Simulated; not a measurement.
Species: neutral mendelevium. Configuration: [Rn] 5f13 7s1.5 7p0.5 (fractional occupations, a model configuration). Calculated with a radial shooting solver on a logarithmic mesh with Libxc functionals: Dirac Kohn-Sham, PBE, spin-unpolarised, spherical densities, finite nucleus; open shells fill j = l - 1/2 first; Fermi nuclear charge, rms radius 5.89 fm (estimated from 0.836 A^(1/3) + 0.57 fm).

Normalised radial functions P(r) = r R(r) (large component), r in bohr:

r	5f5/2
0.001635	0.0000
0.002288	0.0000
0.003227	0.0000
0.004516	0.0000
0.00637	0.0001
0.008913	0.0002
0.01257	0.0007
0.01759	0.0020
0.02482	0.0064
0.03473	0.0183
0.04899	0.0501
0.06855	0.1204
0.09669	0.2550
0.1353	0.4344
0.1909	0.5563
0.2671	0.4206
0.3767	-0.0803
0.5272	-0.7016
0.7436	-1.0412
1.041	-0.9354
1.468	-0.6114
2.054	-0.3204
2.897	-0.1345
4.054	-0.0468
5.719	-0.0117
8.003	-0.0019
11.29	-0.0002
15.8	0.0000
22.28	0.0000

5f5/2: eigenvalue -7.132 eV, 1 radial node at r = 0.360 bohr, <r> = 1.07 bohr, 90 % of the charge inside 1.72 bohr.

Time and hardware: the calculation behind this took 0.22 s of wall time on one thread (processor not recorded).
